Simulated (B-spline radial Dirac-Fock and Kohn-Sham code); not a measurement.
**Photoemission from Pu at Ag Lα (2984.4 eV), detector at θ = 30°, φ = 0°**

System: the free plutonium atom, configuration [Rn] 5f6 7s2. These are calculated numbers from a radial atomic solver; the model is Dirac-Hartree-Slater photoionisation with a Latter tail; cross sections with all multipoles, angular parameters from the dipole term and its interference with E2. Thresholds are tabulated edges, those marked * orbital energies of the model. For linearly polarised light dσ/dΩ = σ/(4π) [1 + β P₂(cos θ) + (δ + γ cos²θ) sin θ cos φ], with θ from the polarisation vector and φ the angle between the beam and the projection of the electron momentum on the plane normal to the polarisation. The dipole factor is 1 + βP₂ and the non-dipole term is the rest of the bracket. Open shells are filled statistically over j.

| subshell | threshold (eV) | σ (kb) | β | γ | δ | dipole factor | non-dipole term | dσ/dΩ (kb/sr) |
| --- | --- | --- | --- | --- | --- | --- | --- | --- |
| 4s | 1559.0 | 11.7 | 1.65 | 0.88 | 0.000 | 2.029 | +0.331 | 2.21 |
| 4p1/2 | 1380.0 | 13.6 | 1.46 | 0.60 | 0.005 | 1.914 | +0.228 | 2.31 |
| 4p3/2 | 1123.0 | 40.9 | 1.42 | 0.23 | 0.002 | 1.890 | +0.085 | 6.43 |
| 4d3/2 | 846.0 | 52.1 | 1.21 | -0.07 | 0.016 | 1.754 | -0.017 | 7.21 |
| 4d5/2 | 798.0 | 73.4 | 1.32 | -0.06 | 0.016 | 1.825 | -0.013 | 10.6 |
| 4f5/2 | 436.0 | 41.2 | 1.08 | 0.39 | 0.117 | 1.672 | +0.205 | 6.16 |
| 4f7/2 | 424.0 | 51.4 | 1.06 | 0.42 | 0.118 | 1.664 | +0.215 | 7.69 |
| 5s | 350.0 | 3.64 | 1.71 | 0.58 | -0.002 | 2.069 | +0.215 | 0.662 |
| 5p1/2 | 283.0 | 3.99 | 1.65 | 0.30 | -0.013 | 2.032 | +0.106 | 0.678 |
| 5p3/2 | 213.0 | 10.4 | 1.58 | 0.08 | -0.005 | 1.985 | +0.028 | 1.67 |
| 5d3/2 | 113.0 | 10.1 | 1.35 | -0.03 | 0.020 | 1.846 | -0.001 | 1.49 |
| 5d5/2 | 102.0 | 14.0 | 1.41 | 0.00 | 0.018 | 1.884 | +0.010 | 2.11 |
| 5f5/2 | 6.74* | 1.59 | 1.12 | 0.44 | 0.110 | 1.698 | +0.220 | 0.242 |
| 5f7/2 | 5.56* | 1.92 | 1.10 | 0.47 | 0.110 | 1.684 | +0.230 | 0.292 |
| 6s | 52.59* | 0.764 | 1.72 | 0.52 | -0.003 | 2.076 | +0.193 | 0.138 |
| 6p1/2 | 33.38* | 0.705 | 1.68 | 0.25 | -0.014 | 2.050 | +0.087 | 0.120 |
| 6p3/2 | 22.85* | 1.61 | 1.60 | 0.06 | -0.005 | 2.000 | +0.020 | 0.258 |
| 7s | 5.21* | 0.0654 | 1.72 | 0.51 | -0.003 | 2.077 | +0.189 | 0.0118 |
